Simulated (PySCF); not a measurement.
`FC(F)(F)c1ccco1`. The calculation used PBE0-D3(BJ)/def2-SVP geometry optimisation, gas phase (PySCF).

```
atom  x, y, z in Å
F1     2.1094    1.0791    1.2713
C2     1.8456    0.2834    0.2316
F3     2.4335   -0.8922    0.4530
F4     2.4167    0.8394   -0.8388
C5     0.3826    0.0811    0.0394
C6    -0.3979   -1.0343    0.1002
C7    -1.7263   -0.5842   -0.1702
C8    -1.6320    0.7616   -0.3697
O9    -0.3556    1.1698   -0.2435
H10   -0.0617   -2.0463    0.3111
H11   -2.6320   -1.1847   -0.2111
H12   -2.3600    1.5341   -0.6029
```

**Question.** Which two atoms are farthest apart?

**Answer.** F4···H11 and F3···H12, 5.475 Å.

**Question.** Work out the bond lengths F1–C2, C2–C5, C6–H10, C7–C8 in Å.

**Answer.** For F1–C2 the difference vector is (-0.2638, -0.7957, -1.0397) Å, of length 1.3356 Å. F1–C2 1.336; C2–C5 1.489; C6–H10 1.087; C7–C8 1.364 Å.

**Question.** How far apart are these pairs, which share no bond: F1···O9, F1···H10, F1···H12, F3···H11, C6···C8, H10···H11?

**Answer.** F1···O9 2.895 Å (3 bonds apart); F1···H10 3.925 Å (4 bonds apart); F1···H12 4.868 Å (5 bonds apart); F3···H11 5.117 Å (5 bonds apart); C6···C8 2.229 Å (2 bonds apart); H10···H11 2.761 Å (3 bonds apart).

**Question.** Give the dihedral angles F1–C2–C5–O9, H10–C6–C7–C8, C2–C5–O9–C8, F1–C2–C5–C6, H11–C7–C8–O9.

**Answer.** F1–C2–C5–O9 62° (synclinal); H10–C6–C7–C8 180° (antiperiplanar); C2–C5–O9–C8 180° (antiperiplanar); F1–C2–C5–C6 -117° (anticlinal); H11–C7–C8–O9 180° (antiperiplanar). Dihedral signs follow IUPAC: positive where, seen along the central bond, the front bond turns clockwise onto the rear one.

**Question.** Where is the centre of mass (commonest isotopes), and what is the radius of gyration?

**Answer.** Mass 136.014 u; centre at (0.758, 0.225, 0.076) Å; Rg = √(Σ m r²/M) = 1.930 Å. As Ia + Ib + Ic = 2 Σ m r², the three principal moments sum to 1013.4 u·Å².

**Question.** What are the angles F1–C2–F3, F3–C2–C5, F4–C2–C5, C2–C5–C6, C5–C6–H10, C5–C6–C7, O9–C8–H12?

**Answer.** From the scalar product of the two bond vectors; for F1–C2–F3 it is -0.5501 Å² over 1.3356 × 1.3329 Å², cos θ = -0.3090. F1–C2–F3 108.0°; F3–C2–C5 109.6°; F4–C2–C5 111.9°; C2–C5–C6 131.9°; C5–C6–H10 126.4°; C5–C6–C7 105.4°; O9–C8–H12 116.1°.

**Question.** Write the matrix of distances between heavy atoms (Å, lower triangle).

**Answer.** 
```
F1    0.000
C2    1.336  0.000
F3    2.159  1.333  0.000
F4    2.146  1.335  2.160  0.000
C5    2.344  1.489  2.308  2.342  0.000
C6    3.482  2.605  2.857  3.509  1.363  0.000
C7    4.422  3.698  4.217  4.431  2.221  1.428  0.000
C8    4.098  3.561  4.465  4.077  2.165  2.229  1.364  0.000
O9    2.895  2.420  3.538  2.855  1.345  2.231  2.227  1.346  0.000
```

Not checked by PBE0-D3(BJ)/def2-SVP frequencies.

On one thread, Arm Neoverse V2 (aarch64), no GPU, shared host with 32 logical CPUs at a one-minute load of 11, this took 87 s and 0.71 GiB of memory at its peak. These figures are those of the optimisation.
